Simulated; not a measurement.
The numbers below are computed, except where a source is named.
All-electron atom: Md3+ in [Rn] 5f12.

Code: a radial shooting solver on a logarithmic mesh with Libxc functionals. Model: scalar-relativistic Kohn-Sham, r2SCAN, spin-unpolarised, spherical densities, finite nucleus; meta-GGA in the generalised Kohn-Sham scheme; Fermi nuclear charge, rms radius 5.89 fm (estimated from 0.836 A^(1/3) + 0.57 fm).

Energy parts (hartree):
part                       energy
total                 -35610.9754
kinetic                43758.3293
electron-nucleus      -91781.3870
Hartree                12972.1058
exchange-correlation    -560.0235

Orbitals (lengths in bohr, moments of r in powers of bohr; r(max) is where P^2 peaks; r(90%) holds 90 % of the orbital's charge):
orbital  occ.  eigenvalue (hartree)    r(max)  r(90%)      <r>      <r^2>
1s          2             -5379.932  0.006774  0.0221  0.01181  0.0001988
2s          2             -1046.259   0.04153  0.0777  0.04949   0.002930
2p          6             -837.0980   0.03659  0.0779  0.04751   0.002775
3s          2             -273.2181    0.1184   0.188   0.1280    0.01881
3p          6             -216.2118    0.1236   0.202   0.1345    0.02104
3d         10             -173.6235    0.1017   0.190   0.1232    0.01771
4s          2             -74.35078    0.2626   0.392   0.2747    0.08509
4p          6             -55.75802    0.2852   0.432   0.2999     0.1021
4d         10             -39.44450    0.2877   0.457   0.3100     0.1104
4f         14             -23.07932    0.2462   0.459   0.2996     0.1041
5s          2             -18.03182    0.5345   0.785   0.5579     0.3477
5p          6             -12.08734    0.5987   0.898   0.6327     0.4491
5d         10              -6.45842    0.6655    1.06   0.7286     0.6026
5f         12              -1.31762    0.7976    1.63    1.029      1.280
6s          2              -3.41789     1.117    1.73    1.220      1.663
6p          6              -2.00965     1.355    2.19    1.522      2.598

The highest occupied level is 5f at -35.854 eV. The density falls to 0.001 e/bohr^3 at r = 3.25 bohr. For comparison, the ionisation energy in NIST's Atomic Spectra Database is 40.0 eV (semi-empirical). In exact Kohn-Sham theory the highest level is minus the ionisation energy, but local and semilocal functionals leave it too shallow, through self-interaction and a potential that decays too fast; potentials with the right tail come closer.

Beside tabulated values, note that spin-unpolarised runs miss the spin-polarisation part of the exchange energy of open shells, and scalar-relativistic runs lack spin-orbit coupling.

Run time: the calculation behind this took 0.18 s on one thread (processor not recorded).
